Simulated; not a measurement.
Reactions of CH₇BOSi (`BC(O)[SiH3]`).

Isolated molecules relaxed with PBE0-D4/def2-TZVP; ΔE leaves out vibrations. CCSD(T)/CBS adds triple-zeta CCSD(T) − MP2 to the extrapolated MP2 energy (def2 sets, frozen cores). This one scheme is used for every species. def2 core potentials past Kr. For Ge, Te outer-core shells are correlated without core-valence functions, which leaves a few kJ/mol of doubt a bond. Scalar relativity is left out up to krypton. Each species was taken in one conformer, which may not be the lowest. Close contacts that the SMILES don't draw, and that count in the energies: O···B 1.68 Å in `BCO`.

Q: Order these by ΔE at CCSD(T)/CBS, lowest first. (An estimate is asked.)
A. `BC(O)[SiH3]` + H₂Te → `OC([SiH3])[TeH]` + BH₃
B. `BC(O)[SiH3]` + `C[S][GeH3]` → `C[S][GeH2][SiH3]` + `BCO`
C. `BC(O)[SiH3]` + `[OH][GeH]` → `[SiH3][O][GeH]` + `BCO`
D. `BC(O)[SiH3]` + H₂O → `OC(O)[SiH3]` + BH₃
E. `BC(O)[SiH3]` + `FC1=C[C]1(F)[GeH3]` → `OC([SiH3])BF` + `FC1=C[CH]1[GeH3]`
F. `BC(O)[SiH3]` + `O[Si](O)(O)F` → `O[Si](O)(F)O[SiH3]` + `BCO`

A: E (-192.4 kJ/mol), F (-106.6 kJ/mol), C (-93.7 kJ/mol), B (-22.5 kJ/mol), A (+43.0 kJ/mol), D (+81.9 kJ/mol).

Largest T1 diagnostic: 0.016, for `[OH][GeH]`.

Wall times of runs on species here (3 to 12 atoms): PBE0-D4/def2-TZVP relaxation (16 runs), 0.8 s to 3.8 min each; PBE0-D4/def2-TZVP vibrational analysis (13 runs), 0.8 s to 3.5 min each. They ran on 2 to 4 threads of various AMD EPYC, Arm Neoverse and Intel Xeon processors (where recorded). Some hosts were shared, and the program was a development build.
